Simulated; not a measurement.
# Nudged elastic band run: C$_{4}$H$_{12}$FGa

The input (input.yaml):

```yaml
crystal:
  periodic: [false, false, false]
  atoms:
    - { symbol: Ga, position_ang: [-0.194677, -0.021232, 0.050031] }
    - { symbol: C, position_ang: [-0.364005, 0.33988, 2.063348] }
    - { symbol: H, position_ang: [-1.259554, 1.001934, 2.112989] }
    - { symbol: H, position_ang: [-0.706186, -0.525438, 2.69293] }
    - { symbol: C, position_ang: [0.851404, 1.016206, 2.714558] }
    - { symbol: H, position_ang: [0.667281, 1.31807, 3.76826] }
    - { symbol: H, position_ang: [1.742201, 0.352222, 2.717054] }
    - { symbol: H, position_ang: [1.148656, 1.931066, 2.160034] }
    - { symbol: C, position_ang: [1.471851, 0.608209, -0.821896] }
    - { symbol: H, position_ang: [1.6529, 0.088524, -1.783816] }
    - { symbol: H, position_ang: [1.393555, 1.694975, -1.040448] }
    - { symbol: H, position_ang: [2.354585, 0.463212, -0.167363] }
    - { symbol: C, position_ang: [-1.861467, -0.496066, -0.916112] }
    - { symbol: H, position_ang: [-2.583587, -1.026573, -0.263814] }
    - { symbol: H, position_ang: [-2.356063, 0.429346, -1.282077] }
    - { symbol: H, position_ang: [-1.651593, -1.129558, -1.801572] }
    - { symbol: F, position_ang: [0.411474, -2.114004, 0.955244] }
    - { symbol: H, position_ang: [0.122124, -1.515173, 1.655652] }
basis:
  gaussian: { orbitals: def2-SVP }
hamiltonian:
  xc: pbe
neb:
  order_check: false
  images: 9
  f_tol: 0.05
  max_iterations: 60
  final_atoms:
    - { symbol: Ga, position_ang: [0.0902042, -0.40685819, -0.59489476] }
    - { symbol: C, position_ang: [0.14013348, -0.23424285, 3.26214823] }
    - { symbol: H, position_ang: [-0.70076492, -0.34974389, 3.97607485] }
    - { symbol: H, position_ang: [1.0683395, -0.1232127, 3.85914027] }
    - { symbol: C, position_ang: [-0.07561681, 0.96370543, 2.33882016] }
    - { symbol: H, position_ang: [-0.15648341, 1.92273663, 2.89164948] }
    - { symbol: H, position_ang: [0.77141366, 1.09016575, 1.62759487] }
    - { symbol: H, position_ang: [-1.01165785, 0.86292019, 1.74748392] }
    - { symbol: C, position_ang: [1.8523044, 0.31151347, -1.09979861] }
    - { symbol: H, position_ang: [2.21008315, -0.23838611, -1.99507648] }
    - { symbol: H, position_ang: [1.81559061, 1.39022306, -1.34686202] }
    - { symbol: H, position_ang: [2.58090224, 0.1410077, -0.28371337] }
    - { symbol: C, position_ang: [-1.77538649, -0.00505808, -1.07875811] }
    - { symbol: H, position_ang: [-2.46190002, -0.39830093, -0.30441473] }
    - { symbol: H, position_ang: [-1.94838988, 1.0804058, -1.2138702] }
    - { symbol: H, position_ang: [-2.01089922, -0.51412673, -2.03643979] }
    - { symbol: F, position_ang: [0.22994678, -1.90734411, 0.39039179] }
    - { symbol: H, position_ang: [0.22107958, -1.16980446, 2.67352649] }
  initial_path:
    images:
      - { positions_ang: [[-0.194677, -0.021232, 0.050031], [-0.364005, 0.33988, 2.063348], [-1.259554, 1.001934, 2.112989], [-0.706186, -0.525438, 2.69293], [0.851404, 1.016206, 2.714558], [0.667281, 1.31807, 3.76826], [1.742201, 0.352222, 2.717054], [1.148656, 1.931066, 2.160034], [1.471851, 0.608209, -0.821896], [1.6529, 0.088524, -1.783816], [1.393555, 1.694975, -1.040448], [2.354585, 0.463212, -0.167363], [-1.861467, -0.496066, -0.916112], [-2.583587, -1.026573, -0.263814], [-2.356063, 0.429346, -1.282077], [-1.651593, -1.129558, -1.801572], [0.411474, -2.114004, 0.955244], [0.122124, -1.515173, 1.655652]] }
      - { positions_ang: [[-0.15970598, -0.01564591, 0.04009333], [-0.27995746, 0.26811411, 2.11647036], [-1.19217347, 0.73002516, 2.23597538], [-0.39431837, -0.56320446, 2.68754267], [0.75214343, 1.088991, 2.74010832], [0.73082812, 1.31720769, 3.76535972], [1.57284759, 0.67257438, 2.58578826], [0.79959901, 1.92405275, 2.34556713], [1.50970222, 0.49883549, -0.8664256], [1.72455477, -0.12401527, -1.67458958], [1.41085355, 1.47126437, -1.23454593], [2.37081654, 0.49303976, -0.22821517], [-1.84224979, -0.40208266, -0.91960873], [-2.5256957, -1.01587885, -0.35053522], [-2.36107351, 0.5103643, -1.14534663], [-1.64141807, -0.89529069, -1.84709219], [0.28761098, -2.06853331, 0.88751604], [0.07653512, -1.47421785, 1.67493984]] }
      - { positions_ang: [[-0.12473495, -0.01005982, 0.03015565], [-0.19590991, 0.19634821, 2.16959272], [-1.12479293, 0.45811632, 2.35896176], [-0.08245074, -0.60097091, 2.68215533], [0.65288286, 1.16177599, 2.76565864], [0.79437525, 1.31634537, 3.76245943], [1.40349417, 0.99292675, 2.45452252], [0.45054203, 1.9170395, 2.53110025], [1.54755344, 0.38946198, -0.91095519], [1.79620954, -0.33655455, -1.56536316], [1.4281521, 1.24755374, -1.42864386], [2.38704808, 0.52286752, -0.28906734], [-1.82303257, -0.30809932, -0.92310545], [-2.4678044, -1.00518471, -0.43725643], [-2.36608402, 0.59138261, -1.00861627], [-1.63124313, -0.66102339, -1.89261238], [0.16374796, -2.02306261, 0.81978808], [0.03094623, -1.43326269, 1.69422769]] }
      - { positions_ang: [[-0.08976393, -0.00447373, 0.02021798], [-0.11186237, 0.12458232, 2.22271508], [-1.0574124, 0.18620748, 2.48194814], [0.22941689, -0.63873737, 2.676768], [0.55362229, 1.23456099, 2.79120897], [0.85792237, 1.31548306, 3.75955915], [1.23414076, 1.31327913, 2.32325677], [0.10148504, 1.91002625, 2.71663338], [1.58540466, 0.28008847, -0.95548479], [1.86786431, -0.54909382, -1.45613675], [1.44545065, 1.02384311, -1.62274178], [2.40327962, 0.55269528, -0.34991951], [-1.80381536, -0.21411598, -0.92660218], [-2.40991309, -0.99449056, -0.52397765], [-2.37109454, 0.67240091, -0.8718859], [-1.6210682, -0.42675608, -1.93813257], [0.03988494, -1.97759192, 0.75206012], [-0.01464265, -1.39230754, 1.71351553]] }
      - { positions_ang: [[-0.0547929, 0.00111236, 0.01028031], [-0.02781482, 0.05281643, 2.27583744], [-0.99003186, -0.08570136, 2.60493453], [0.54128452, -0.67650382, 2.67138067], [0.45436172, 1.30734598, 2.81675929], [0.92146949, 1.31462075, 3.75665886], [1.06478735, 1.63363151, 2.19199103], [-0.24757194, 1.903013, 2.9021665], [1.62325587, 0.17071496, -1.00001438], [1.93951908, -0.7616331, -1.34691033], [1.4627492, 0.80013248, -1.81683971], [2.41951116, 0.58252304, -0.41077168], [-1.78459815, -0.12013265, -0.93009891], [-2.35202179, -0.98379641, -0.61069886], [-2.37610505, 0.75341922, -0.73515553], [-1.61089327, -0.19248878, -1.98365276], [-0.08397808, -1.93212122, 0.68433216], [-0.06023154, -1.35135238, 1.73280338]] }
      - { positions_ang: [[-0.01982188, 0.00669846, 0.00034263], [0.05623272, -0.01894947, 2.3289598], [-0.92265133, -0.3576102, 2.72792091], [0.85315215, -0.71427028, 2.66599333], [0.35510115, 1.38013098, 2.84230961], [0.98501662, 1.31375844, 3.75375858], [0.89543393, 1.95398388, 2.06072529], [-0.59662893, 1.89599975, 3.08769963], [1.66110709, 0.06134145, -1.04454398], [2.01117385, -0.97417237, -1.23768391], [1.48004776, 0.57642185, -2.01093764], [2.43574269, 0.6123508, -0.47162385], [-1.76538093, -0.02614931, -0.93359564], [-2.29413049, -0.97310227, -0.69742008], [-2.38111556, 0.83443752, -0.59842516], [-1.60071833, 0.04177853, -2.02917295], [-0.2078411, -1.88665053, 0.6166042], [-0.10582042, -1.31039723, 1.75209122]] }
      - { positions_ang: [[0.00218334, -0.07601287, -0.11870484], [0.07301287, -0.06200814, 2.51559748], [-0.87827405, -0.35603694, 2.97755169], [0.89618962, -0.59605876, 2.90462272], [0.26895756, 1.29684587, 2.74161172], [0.75671661, 1.43555407, 3.58133676], [0.87062988, 1.78122026, 1.97409921], [-0.67963471, 1.68938384, 2.81965649], [1.69934655, 0.11137585, -1.0555949], [2.05095571, -0.82701512, -1.38916243], [1.54715633, 0.73918209, -1.87812251], [2.4647746, 0.51808218, -0.43404175], [-1.76738204, -0.02193106, -0.96262813], [-2.3276844, -0.858142, -0.61881901], [-2.29457042, 0.88363117, -0.72151417], [-1.68275451, -0.06940252, -2.03062632], [-0.12028352, -1.89078925, 0.57136172], [-0.04044042, -1.28227867, 1.93637828]] }
      - { positions_ang: [[0.02418855, -0.1587242, -0.23775232], [0.08979302, -0.10506682, 2.70223517], [-0.83389677, -0.35446368, 3.22718248], [0.93922709, -0.47784725, 3.14325211], [0.18281397, 1.21356076, 2.64091383], [0.52841661, 1.55734971, 3.40891494], [0.84582582, 1.60845663, 1.88747312], [-0.7626405, 1.48276793, 2.55161335], [1.73758602, 0.16141026, -1.06664583], [2.09073757, -0.67985786, -1.54064094], [1.6142649, 0.90194233, -1.74530739], [2.49380651, 0.42381356, -0.39645966], [-1.76938315, -0.01771281, -0.99166063], [-2.3612383, -0.74318174, -0.54021794], [-2.20802529, 0.93282483, -0.84460318], [-1.76479069, -0.18058357, -2.03207969], [-0.03272595, -1.89492796, 0.52611924], [0.02493958, -1.25416012, 2.12066533]] }
      - { positions_ang: [[0.04619377, -0.24143553, -0.3567998], [0.10657317, -0.14812549, 2.88887286], [-0.78951948, -0.35289042, 3.47681327], [0.98226456, -0.35963573, 3.3818815], [0.09667038, 1.13027565, 2.54021594], [0.3001166, 1.67914535, 3.23649312], [0.82102177, 1.43569301, 1.80084704], [-0.84564628, 1.27615201, 2.28357021], [1.77582548, 0.21144466, -1.07769676], [2.13051943, -0.53270061, -1.69211945], [1.68137347, 1.06470258, -1.61249227], [2.52283842, 0.32954494, -0.35887756], [-1.77138427, -0.01349457, -1.02069312], [-2.39479221, -0.62822147, -0.46161687], [-2.12148015, 0.98201849, -0.96769219], [-1.84682687, -0.29176462, -2.03353305], [0.05483163, -1.89906668, 0.48087675], [0.09031958, -1.22604156, 2.30495239]] }
      - { positions_ang: [[0.06819898, -0.32414686, -0.47584728], [0.12335333, -0.19118417, 3.07551055], [-0.7451422, -0.35131715, 3.72644406], [1.02530203, -0.24142422, 3.62051088], [0.01052679, 1.04699054, 2.43951805], [0.07181659, 1.80094099, 3.0640713], [0.79621771, 1.26292938, 1.71422095], [-0.92865206, 1.0695361, 2.01552706], [1.81406494, 0.26147907, -1.08874769], [2.17030129, -0.38554336, -1.84359796], [1.74848204, 1.22746282, -1.47967714], [2.55187033, 0.23527632, -0.32129547], [-1.77338538, -0.00927632, -1.04972562], [-2.42834612, -0.5132612, -0.3830158], [-2.03493502, 1.03121214, -1.09078119], [-1.92886305, -0.40294568, -2.03498642], [0.1423892, -1.90320539, 0.43563427], [0.15569958, -1.19792301, 2.48923944]] }
      - { positions_ang: [[0.0902042, -0.40685819, -0.59489476], [0.14013348, -0.23424285, 3.26214823], [-0.70076492, -0.34974389, 3.97607485], [1.0683395, -0.1232127, 3.85914027], [-0.07561681, 0.96370543, 2.33882016], [-0.15648341, 1.92273663, 2.89164948], [0.77141366, 1.09016575, 1.62759487], [-1.01165785, 0.86292019, 1.74748392], [1.8523044, 0.31151347, -1.09979861], [2.21008315, -0.23838611, -1.99507648], [1.81559061, 1.39022306, -1.34686202], [2.58090224, 0.1410077, -0.28371337], [-1.77538649, -0.00505808, -1.07875811], [-2.46190002, -0.39830093, -0.30441473], [-1.94838988, 1.0804058, -1.2138702], [-2.01089922, -0.51412673, -2.03643979], [0.22994678, -1.90734411, 0.39039179], [0.22107958, -1.16980446, 2.67352649]] }
```

Launched with:

```bash
$ dft run input.yaml --threads 4 --pin off --max-ram 5120MiB --backend cpu --events-out ev --progress --plain --runs-dir out
```

Output, in part (warnings, iteration lines, the closing report on the highest movable image, with atoms numbered from 0):

```
NEB end point (image 0): max|allowed force component| = 2.838e-2 eV/Å (the criterion of neb.relax_end_points is 1.000e-2)
NEB end point (image 10): max|allowed force component| = 8.083e-3 eV/Å (the criterion of neb.relax_end_points is 1.000e-2)
NEB iter   1: max|band force component| = 2.109e1 eV/Å  barrier→ = 7.6290 eV  barrier← = 8.9608 eV  Δτ_max = 0.2000 Å  (325 SCF iters)
NEB iter   2: max|band force component| = 4.394e0 eV/Å  barrier→ = 0.9651 eV  barrier← = 2.2969 eV  Δτ_max = 0.2000 Å  (310 SCF iters)
NEB iter   3: max|band force component| = 1.700e0 eV/Å  barrier→ = 0.5138 eV  barrier← = 1.8456 eV  Δτ_max = 0.2000 Å  (263 SCF iters)
NEB iter   4: max|band force component| = 1.222e0 eV/Å  barrier→ = 0.3655 eV  barrier← = 1.6973 eV  Δτ_max = 0.1993 Å  (264 SCF iters)
NEB iter   5: max|band force component| = 6.414e-1 eV/Å  barrier→ = 0.3001 eV  barrier← = 1.6319 eV  Δτ_max = 0.1994 Å  (260 SCF iters)
NEB iter   6: max|band force component| = 3.601e-1 eV/Å  barrier→ = 0.2645 eV  barrier← = 1.5963 eV  CI = image 5  Δτ_max = 0.1966 Å  (265 SCF iters)
NEB iter   7: max|band force component| = 3.439e-1 eV/Å  barrier→ = 0.2488 eV  barrier← = 1.5806 eV  CI = image 5  Δτ_max = 0.1968 Å  (263 SCF iters)
NEB iter   8: max|band force component| = 2.171e-1 eV/Å  barrier→ = 0.2386 eV  barrier← = 1.5704 eV  CI = image 5  Δτ_max = 0.0887 Å  (265 SCF iters)
NEB iter   9: max|band force component| = 1.624e-1 eV/Å  barrier→ = 0.2334 eV  barrier← = 1.5652 eV  CI = image 5  Δτ_max = 0.1450 Å  (268 SCF iters)
NEB iter  10: max|band force component| = 9.451e-2 eV/Å  barrier→ = 0.2254 eV  barrier← = 1.5572 eV  CI = image 5  Δτ_max = 0.1843 Å  (260 SCF iters)
NEB iter  11: max|band force component| = 1.480e-1 eV/Å  barrier→ = 0.2158 eV  barrier← = 1.5476 eV  CI = image 5  Δτ_max = 0.0920 Å  (264 SCF iters)
NEB iter  12: max|band force component| = 1.195e-1 eV/Å  barrier→ = 0.2083 eV  barrier← = 1.5401 eV  CI = image 5  Δτ_max = 0.0920 Å  (268 SCF iters)
NEB iter  13: max|band force component| = 2.142e-1 eV/Å  barrier→ = 0.1998 eV  barrier← = 1.5317 eV  CI = image 5  Δτ_max = 0.0460 Å  (266 SCF iters)
NEB iter  14: max|band force component| = 6.654e-2 eV/Å  barrier→ = 0.1954 eV  barrier← = 1.5272 eV  CI = image 5  Δτ_max = 0.0920 Å  (268 SCF iters)
NEB iter  15: max|band force component| = 9.374e-2 eV/Å  barrier→ = 0.1864 eV  barrier← = 1.5182 eV  CI = image 5  Δτ_max = 0.0459 Å  (265 SCF iters)
NEB iter  16: max|band force component| = 7.165e-2 eV/Å  barrier→ = 0.1819 eV  barrier← = 1.5137 eV  CI = image 5  Δτ_max = 0.0459 Å  (271 SCF iters)
NEB iter  17: max|band force component| = 5.739e-2 eV/Å  barrier→ = 0.1778 eV  barrier← = 1.5096 eV  CI = image 5  Δτ_max = 0.0459 Å  (272 SCF iters)
NEB iter  18: max|band force component| = 5.581e-2 eV/Å  barrier→ = 0.1739 eV  barrier← = 1.5057 eV  CI = image 5  Δτ_max = 0.0459 Å  (270 SCF iters)
NEB iter  19: max|band force component| = 5.447e-2 eV/Å  barrier→ = 0.1701 eV  barrier← = 1.5019 eV  CI = image 5  Δτ_max = 0.0459 Å  (270 SCF iters)
NEB iter  20: max|band force component| = 6.416e-2 eV/Å  barrier→ = 0.1665 eV  barrier← = 1.4983 eV  CI = image 5  Δτ_max = 0.0229 Å  (271 SCF iters)
NEB iter  21: max|band force component| = 5.276e-2 eV/Å  barrier→ = 0.1647 eV  barrier← = 1.4965 eV  CI = image 5  Δτ_max = 0.0229 Å  (278 SCF iters)
NEB iter  22: max|band force component| = 8.340e-2 eV/Å  barrier→ = 0.1629 eV  barrier← = 1.4947 eV  CI = image 5  Δτ_max = 0.0115 Å  (277 SCF iters)
NEB iter  23: max|band force component| = 5.269e-2 eV/Å  barrier→ = 0.1621 eV  barrier← = 1.4939 eV  CI = image 5  Δτ_max = 0.0229 Å  (279 SCF iters)
NEB iter  24: max|band force component| = 5.207e-2 eV/Å  barrier→ = 0.1603 eV  barrier← = 1.4921 eV  CI = image 5  Δτ_max = 0.0229 Å  (270 SCF iters)
NEB iter  25: max|band force component| = 5.145e-2 eV/Å  barrier→ = 0.1586 eV  barrier← = 1.4904 eV  CI = image 5  Δτ_max = 0.0459 Å  (269 SCF iters)
NEB iter  26: max|band force component| = 4.941e-2 eV/Å  barrier→ = 0.1551 eV  barrier← = 1.4869 eV  CI = image 5  Δτ_max = 0.0920 Å  (273 SCF iters)
NEB iter  27: max|band force component| = 1.270e-1 eV/Å  barrier→ = 0.1482 eV  barrier← = 1.4800 eV  CI = image 5  Δτ_max = 0.1848 Å  (29 SCF iters)
NEB iter  28: max|band force component| = 1.061e-1 eV/Å  barrier→ = 0.1356 eV  barrier← = 1.4674 eV  CI = image 5  Δτ_max = 0.1848 Å  (263 SCF iters)
NEB iter  29: max|band force component| = 1.432e-1 eV/Å  barrier→ = 0.1238 eV  barrier← = 1.4556 eV  CI = image 5  Δτ_max = 0.0922 Å  (265 SCF iters)
NEB iter  30: max|band force component| = 1.893e-1 eV/Å  barrier→ = 0.1176 eV  barrier← = 1.4494 eV  CI = image 5  Δτ_max = 0.0459 Å  (267 SCF iters)
NEB iter  31: max|band force component| = 2.702e-1 eV/Å  barrier→ = 0.1146 eV  barrier← = 1.4464 eV  CI = image 5  Δτ_max = 0.0229 Å  (273 SCF iters)
NEB iter  32: max|band force component| = 2.245e-1 eV/Å  barrier→ = 0.1132 eV  barrier← = 1.4450 eV  CI = image 5  Δτ_max = 0.0459 Å  (270 SCF iters)
NEB iter  33: max|band force component| = 2.322e-1 eV/Å  barrier→ = 0.1106 eV  barrier← = 1.4424 eV  CI = image 5  Δτ_max = 0.0921 Å  (259 SCF iters)
NEB iter  34: max|band force component| = 2.578e-1 eV/Å  barrier→ = 0.1066 eV  barrier← = 1.4385 eV  CI = image 5  Δτ_max = 0.1850 Å  (268 SCF iters)
NEB iter  35: max|band force component| = 2.067e-1 eV/Å  barrier→ = 0.1046 eV  barrier← = 1.4364 eV  CI = image 5  Δτ_max = 0.1325 Å  (264 SCF iters)
NEB iter  36: max|band force component| = 1.230e-1 eV/Å  barrier→ = 0.1034 eV  barrier← = 1.4352 eV  CI = image 5  Δτ_max = 0.1183 Å  (266 SCF iters)
NEB iter  37: max|band force component| = 7.743e-2 eV/Å  barrier→ = 0.1023 eV  barrier← = 1.4341 eV  CI = image 5  Δτ_max = 0.0387 Å  (267 SCF iters)
NEB iter  38: max|band force component| = 4.237e-2 eV/Å  barrier→ = 0.1022 eV  barrier← = 1.4340 eV  CI = image 5  Δτ_max = 0.0000 Å  (549 SCF iters)
Total energy: -59410.00800625 eV, -2183.2775246800 hartree
Atom 0 at    -0.180851    -0.172222    -0.030377 Å, force    -0.015058     0.012067    -0.031739 eV/Å
Atom 1 at    -0.237498     0.187069     2.106057 Å, force    -0.010575     0.028582     0.004160 eV/Å
Atom 2 at    -1.145626     0.823427     1.983711 Å, force     0.004714     0.000023    -0.001580 eV/Å
Atom 3 at    -0.596151    -0.539215     2.876482 Å, force    -0.000644    -0.010785     0.000537 eV/Å
Atom 4 at     0.947466     0.996771     2.646691 Å, force     0.006045    -0.001366    -0.000001 eV/Å
Atom 5 at     0.732985     1.467383     3.629720 Å, force    -0.002266     0.000301     0.000817 eV/Å
Atom 6 at     1.845849     0.358964     2.779468 Å, force     0.002194     0.002320     0.002205 eV/Å
Atom 7 at     1.239185     1.811095     1.952446 Å, force     0.002624     0.000142    -0.000854 eV/Å
Atom 8 at     1.420154     0.614996    -0.875544 Å, force     0.001331     0.001764     0.001147 eV/Å
Atom 9 at     1.623987     0.121959    -1.847401 Å, force    -0.003270    -0.000206     0.001421 eV/Å
Atom 10 at     1.271514     1.696782    -1.071724 Å, force     0.001424     0.002038     0.000802 eV/Å
Atom 11 at     2.309806     0.497575    -0.226806 Å, force     0.000592     0.000248    -0.000249 eV/Å
Atom 12 at    -1.979019    -0.523200    -0.768280 Å, force    -0.000093     0.001552     0.003476 eV/Å
Atom 13 at    -2.585708    -1.119954    -0.059150 Å, force    -0.000249     0.001530     0.000126 eV/Å
Atom 14 at    -2.511171     0.431028    -0.962344 Å, force    -0.001730     0.001295    -0.002886 eV/Å
Atom 15 at    -1.915337    -1.074160    -1.727950 Å, force     0.002306    -0.001723    -0.000348 eV/Å
Atom 16 at     0.435583    -1.996328     0.862084 Å, force     0.008666    -0.005960     0.002205 eV/Å
Atom 17 at     0.163731    -1.166370     1.545920 Å, force     0.003989    -0.031822     0.020759 eV/Å
Dipole moment:    -0.116297     0.311444     0.069975 e Å
```

The forces met the threshold. The band force fell under the threshold earlier too, but the program's further tests of the path sent the band on. Neighbouring images differ by up to 1.4 eV, so the band resolves the path poorly. A vibrational analysis at the climbing image gives one clearly imaginary mode, 536i cm⁻¹: a first-order saddle point. The orbitals stay closed-shell, which can raise the energy where a bond breaks towards radicals; this wasn't checked here.

Final band (atoms are numbered from 1 in the order of the input):

```csv
image,path coordinate (Å),energy (eV),Ga1–C2 (Å),F17–H18 (Å),Ga1–F17 (Å)
0,0.00,0.000,2.05,0.97,2.36
1,0.19,0.000,2.05,0.97,2.36
2,0.38,0.004,2.06,0.97,2.35
3,0.56,0.020,2.08,0.99,2.30
4,0.75,0.061,2.11,1.02,2.21
5,0.94,0.102,2.17,1.11,2.12
6,2.46,-1.286,3.07,2.24,1.80
7,3.97,-1.296,3.50,2.43,1.80
8,5.49,-1.308,3.67,2.40,1.80
9,7.01,-1.326,3.81,2.40,1.80
10,8.52,-1.332,3.86,2.40,1.80
```

The run took 11 min on 4 threads of Arm Neoverse V2, on a shared host, peak memory 0.26 GiB.
